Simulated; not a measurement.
Numerical settings for neutral tennessine, [Rn] 5f14 6d10 7s2 7p5. All-electron calculation, Dirac Kohn-Sham, PBE, spin-unpolarised, spherical densities, point nucleus; open shells are shared between the two j in proportion to 2j + 1. Program: a radial shooting solver on a logarithmic mesh with Libxc functionals. The defaults (mesh step 0.008 in ln r, mesh end at 40 bohr or more with all orbitals vanishing there, Anderson mixing 0.5 over 9 steps, residual threshold near 1e-9 with the energy settled to 1e-9 hartree or 1e-11 of itself, here a cap of 64 iterations) give E = -53840.004 hartree and 7p3/2 at -4.753 eV in 15 iterations. Times are rough (one thread of a shared host). Changes against that run (0 stands for a change within the tolerance of the run):

setting                    iterations         converged  E (mhartree)  e(7p3/2) (meV)  CPU (s)
mesh step in ln r 0.2               4                no      diverged               -     0.01
mesh step in ln r 0.08              2                no      diverged               -     0.07
mesh step in ln r 0.012            15               yes             0               0      0.2
mesh end (bohr) 2                  14  level above zero     +3.22e+04       +1.66e+05     0.22
mesh end (bohr) 400                15               yes             0               0     0.28
residual threshold 1e-05           10               yes             0          -0.561     0.21
residual threshold 0.1              8               yes             0          +0.465     0.18
mixing 0.05                        21               yes             0               0     0.39
linear mixing, mixing 0.2          64                no             0               0     0.88
linear mixing, mixing 0.5          31               yes             0               0     0.53
mixing history 2                   22               yes             0               0     0.48
iteration cap 3                     3                no         +47.8            -520      0.1

Settled on a wrong energy, with an occupied level pushed above zero by the early mesh end: mesh end (bohr) 2 (+32.2 hartree). Apart from these: no run marked as converged misses the energy by more than 1 mhartree. A mesh that ends early acts as a hard wall.

Hardware used for the timed runs behind this: one thread of Intel Xeon Platinum 8488C. The machines were shared with other jobs.
